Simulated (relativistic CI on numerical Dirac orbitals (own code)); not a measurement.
**Calculated levels, Cm L**

Computed by Dirac-Coulomb-Breit CI, orbitals from a KLI potential per configuration, model QED (radiative potential, 1s self-energy scaled to tabulated hydrogen-like ionisation energies), unscaled Slater integrals (own radial code, finite nucleus).

Configuration list (outside the closed core [Ar] 3d10): 4s2.4p6.4d10.4f, 4s2.4p6.4d9.4f2, 4s2.4p5.4d10.4f2, 4s2.4p6.4d10.5s, 4s2.4p6.4d10.5p, 4s2.4p4.4d10.4f3, 4s.4p6.4d10.4f2, 4s2.4p6.4d9.4f.5s, 4s2.4p6.4d10.5d, 4s2.4p6.4d8.4f2.5s, 4s2.4p6.4d9.5s2, 4s2.4p6.4d10.5f, 4s2.4p6.4d9.4f.5p, 4p6.4d10.4f3, 4s2.4p6.4d9.5s.5p, 4s2.4p6.4d10.5g. Levels of other configurations are missing.

The lowest level is 4s2.4p6.4d10.4f 2F°_5/2, with 100 % of that term; Hund's rules for 4s2.4p6.4d10.4f give 2F° with J = 5/2, in agreement.

```csv
No.,Configuration,Term,J,E (eV),%,Next component (%),jj configuration (%)
1,4s2.4p6.4d10.4f,2F°,5/2,0.000,100,,4f5/2 (100)
2,4s2.4p6.4d10.4f,2F°,7/2,19.649,100,,4f7/2 (100)
3,4s2.4p6.4d9.4f2,4F,3/2,303.865,87,10 2D,4d5/2^5 4f5/2^2 (92)
4,4s2.4p6.4d9.4f2,4F,5/2,303.982,39,30 4G,4d5/2^5 4f5/2^2 (97)
5,4s2.4p6.4d9.4f2,4G,7/2,307.600,36,22 2F,4d5/2^5 4f5/2^2 (94)
6,4s2.4p6.4d9.4f2,2K,13/2,309.937,45,33 4K,4d5/2^5 4f5/2^2 (99)
7,4s2.4p6.4d9.4f2,4H,9/2,311.898,33,24 2G,4d5/2^5 4f5/2^2 (98)
8,4s2.4p6.4d9.4f2,4F,5/2,312.987,24,23 2D,4d5/2^5 4f5/2^2 (94)
9,4s2.4p6.4d9.4f2,4I,11/2,313.896,31,26 2I,4d5/2^5 4f5/2^2 (99)
10,4s2.4p6.4d9.4f2,4D,3/2,316.690,38,19 4F,4d5/2^5 4f5/2^2 (91)
11,4s2.4p6.4d9.4f2,4G,7/2,317.326,34,22 2F,4d5/2^5 4f5/2^2 (94)
12,4s2.4p6.4d9.4f2,4P,1/2,319.368,57,24 4D,4d5/2^5 4f5/2^2 (90)
13,4s2.4p6.4d9.4f2,2H,9/2,320.828,29,26 4H,4d5/2^5 4f5/2^2 (95)
14,4s2.4p6.4d9.4f2,4F,7/2,322.362,41,25 4D,4d5/2^5 4f5/2 4f7/2 (98)
15,4s2.4p6.4d9.4f2,4F,9/2,325.629,45,35 4G,4d5/2^5 4f5/2 4f7/2 (92)
16,4s2.4p6.4d9.4f2,4K,15/2,326.157,71,24 2K,4d5/2^5 4f5/2 4f7/2 (100)
17,4s2.4p6.4d9.4f2,4F,5/2,326.402,45,36 2F,4d5/2^5 4f5/2 4f7/2 (93)
18,4s2.4p6.4d9.4f2,4H,11/2,328.433,50,33 4G,4d5/2^5 4f5/2 4f7/2 (98)
19,4s2.4p6.4d9.4f2,2G,7/2,328.729,37,34 4D,4d5/2^5 4f5/2 4f7/2 (96)
20,4s2.4p6.4d9.4f2,4H,13/2,329.889,40,32 2I,4d5/2^5 4f5/2 4f7/2 (98)
21,4s2.4p6.4d9.4f2,4D,5/2,330.712,27,21 2F,4d5/2^5 4f5/2^2 (48)
22,4s2.4p6.4d9.4f2,2H,9/2,331.736,45,30 2G,4d5/2^5 4f5/2 4f7/2 (98)
23,4s2.4p6.4d9.4f2,2L,17/2,331.955,61,39 4K,4d5/2^5 4f5/2 4f7/2 (92)
24,4s2.4p6.4d9.4f2,4D,5/2,332.664,35,19 2F,4d5/2^5 4f5/2 4f7/2 (62)
25,4s2.4p6.4d9.4f2,4I,13/2,332.944,41,26 2K,4d5/2^5 4f5/2 4f7/2 (100)
26,4s2.4p6.4d9.4f2,4G,9/2,333.417,50,21 2H,4d5/2^5 4f5/2 4f7/2 (96)
27,4s2.4p6.4d9.4f2,2H,11/2,333.438,33,26 2I,4d5/2^5 4f5/2 4f7/2 (99)
28,4s2.4p6.4d9.4f2,2D,3/2,333.486,61,15 2P,4d5/2^5 4f5/2 4f7/2 (94)
29,4s2.4p6.4d9.4f2,2G,7/2,333.904,30,28 2F,4d5/2^5 4f5/2 4f7/2 (93)
30,4s2.4p6.4d9.4f2,4D,1/2,334.724,44,39 2P,4d5/2^5 4f5/2 4f7/2 (97)
31,4s2.4p6.4d9.4f2,4P,3/2,337.869,40,33 2D,4d5/2^5 4f5/2 4f7/2 (95)
32,4s2.4p6.4d9.4f2,4H,11/2,338.343,56,17 2H,4d5/2^5 4f5/2 4f7/2 (97)
33,4s2.4p6.4d9.4f2,2H,9/2,340.267,39,38 2G,4d5/2^5 4f5/2 4f7/2 (95)
34,4s2.4p6.4d9.4f2,4D,7/2,340.310,33,27 2G,4d5/2^5 4f5/2 4f7/2 (98)
35,4s2.4p6.4d9.4f2,4I,15/2,342.844,46,45 2K,4d5/2^5 4f5/2 4f7/2 (79)
36,4s2.4p6.4d9.4f2,2D,5/2,343.455,35,21 2F,4d5/2^5 4f5/2 4f7/2 (80)
37,4s2.4p6.4d9.4f2,2I,13/2,344.485,54,32 4H,4d5/2^5 4f5/2 4f7/2 (75)
38,4s2.4p6.4d9.4f2,4F,9/2,344.941,40,32 2G,4d5/2^5 4f5/2 4f7/2 (96)
39,4s2.4p6.4d9.4f2,2H,11/2,345.583,49,25 2I,4d5/2^5 4f5/2 4f7/2 (82)
40,4s2.4p6.4d9.4f2,4K,17/2,346.209,61,39 2L,4d5/2^5 4f7/2^2 (92)
41,4s2.4p6.4d9.4f2,4F,7/2,346.542,39,36 2F,4d5/2^5 4f5/2 4f7/2 (77)
42,4s2.4p6.4d9.4f2,4G,5/2,347.860,39,26 2D,4d5/2^5 4f5/2 4f7/2 (70)
43,4s2.4p6.4d9.4f2,2P,3/2,348.061,31,24 4D,4d5/2^5 4f5/2 4f7/2 (95)
44,4s2.4p6.4d9.4f2,2P,1/2,348.099,43,26 4P,4d5/2^5 4f5/2 4f7/2 (85)
45,4s2.4p6.4d9.4f2,2F,7/2,348.585,47,23 4F,4d5/2^5 4f7/2^2 (79)
46,4s2.4p6.4d9.4f2,2F,5/2,349.377,42,31 4P,4d5/2^5 4f5/2 4f7/2 (96)
47,4s2.4p6.4d9.4f2,4H,13/2,350.711,51,41 2I,4d5/2^5 4f7/2^2 (84)
48,4s2.4p6.4d9.4f2,2H,11/2,351.160,50,36 4G,4d5/2^5 4f7/2^2 (96)
49,4s2.4p6.4d9.4f2,2G,9/2,353.265,52,28 4F,4d5/2^5 4f7/2^2 (94)
50,4s2.4p6.4d9.4f2,2D,3/2,354.227,34,34 2P,4d5/2^5 4f7/2^2 (70)
51,4s2.4p6.4d9.4f2,2K,15/2,355.147,53,34 4I,4d5/2^5 4f7/2^2 (79)
52,4s2.4p6.4d9.4f2,2G,7/2,355.273,41,39 4H,4d5/2^5 4f5/2 4f7/2 (61)
53,4s2.4p6.4d9.4f2,2H,11/2,355.935,48,26 2I,4d5/2^5 4f7/2^2 (81)
54,4s2.4p6.4d9.4f2,2D,5/2,356.257,44,23 2F,4d5/2^5 4f7/2^2 (92)
55,4s2.4p6.4d9.4f2,2P,3/2,356.917,34,24 2D,4d5/2^5 4f5/2 4f7/2 (47)
56,4s2.4p6.4d9.4f2,2I,13/2,363.358,45,39 4H,4d5/2^5 4f7/2^2 (89)
57,4s2.4p6.4d9.4f2,2F,7/2,364.283,49,20 4D,4d5/2^5 4f7/2^2 (94)
58,4s2.4p6.4d9.4f2,2G,9/2,364.525,42,41 4F,4d5/2^5 4f7/2^2 (95)
59,4s2.4p6.4d9.4f2,2P,1/2,368.018,56,22 2S,4d5/2^5 4f7/2^2 (94)
60,4s2.4p6.4d9.4f2,2H,9/2,368.526,35,34 4F,4d5/2^5 4f7/2^2 (77)
61,4s2.4p6.4d9.4f2,2P,3/2,369.416,39,34 2D,4d5/2^5 4f7/2^2 (94)
62,4s2.4p6.4d9.4f2,4F,7/2,369.612,28,24 4G,4d5/2^5 4f7/2^2 (61)
63,4s2.4p6.4d9.4f2,4P,5/2,373.637,35,19 2F,4d5/2^5 4f7/2^2 (68)
64,4s2.4p6.4d9.4f2,4K,11/2,374.499,64,30 2I,4d3/2^3 4d5/2^6 4f5/2^2 (97)
65,4s2.4p6.4d9.4f2,2D,5/2,378.484,61,19 2F,4d5/2^5 4f7/2^2 (82)
66,4s2.4p6.4d9.4f2,2F,5/2,379.639,42,29 4G,4d3/2^3 4d5/2^6 4f5/2^2 (84)
67,4s2.4p6.4d9.4f2,4I,9/2,381.599,46,44 2H,4d3/2^3 4d5/2^6 4f5/2^2 (98)
68,4s2.4p6.4d9.4f2,4H,7/2,385.950,56,38 2G,4d3/2^3 4d5/2^6 4f5/2^2 (90)
69,4s2.4p6.4d9.4f2,2P,1/2,386.665,60,24 4D,4d3/2^3 4d5/2^6 4f5/2^2 (89)
70,4s2.4p6.4d9.4f2,2F,7/2,393.212,26,19 4G,4d3/2^3 4d5/2^6 4f5/2 4f7/2 (96)
```

Energies count from the lowest computed level; ° marks odd parity. Filled j subshells are mostly left out of the jj labels.

The mean weight of the leading LS term, summed over parents, in these 70 levels is 46 %, and that of the leading jj configuration (from the same eigenvectors) 89 %, so jj coupling describes them better and the LS labels are nominal.

At this charge energies of transitions that change n are usually good to better than 1 %, and those within a shell (Δn = 0) to a few per cent.

LS names give the leading component of a level, which can be under half, so a name can repeat, a term be missing and a line seem to break the LS rules.

The calculation behind this took 1.2 s (wall time) on one thread (processor not recorded).
